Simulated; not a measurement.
Te II, 51 electrons, occupied as [Kr] 4d10 5s1.75 5p3 6s0.25 (fractional occupations, a model configuration). All-electron calculation, Dirac Kohn-Sham, PBE, spin-unpolarised, spherical densities, finite nucleus; open shells are shared between the two j in proportion to 2j + 1; Fermi nuclear charge, rms radius 4.7423 fm. Program: a radial shooting solver on a logarithmic mesh with Libxc functionals.

Unscreened Slater integrals over Kohn-Sham orbitals (eV). Large and small components are both included.

integral           value
F0(6s1/2,6s1/2)   4.6034
F0(6s1/2,5p3/2)   5.6571
G1(6s1/2,5p3/2)  0.57842
F0(6s1/2,5p1/2)   5.6865
G1(6s1/2,5p1/2)  0.51550
F0(6s1/2,5s1/2)   5.7994
G0(6s1/2,5s1/2)  0.28449
F0(5p3/2,5p3/2)   9.9009
F2(5p3/2,5p3/2)   5.3141
F0(5p3/2,5p1/2)   10.091
G2(5p3/2,5p1/2)   5.3942
F0(5p3/2,5s1/2)   10.823
G1(5p3/2,5s1/2)   7.0125
F0(5p1/2,5p1/2)   10.295
F0(5p1/2,5s1/2)   11.089
G1(5p1/2,5s1/2)   7.4115
F0(5s1/2,5s1/2)   12.147

Run time: the calculation behind this needed 0.18 s of wall time on one thread (processor not recorded).
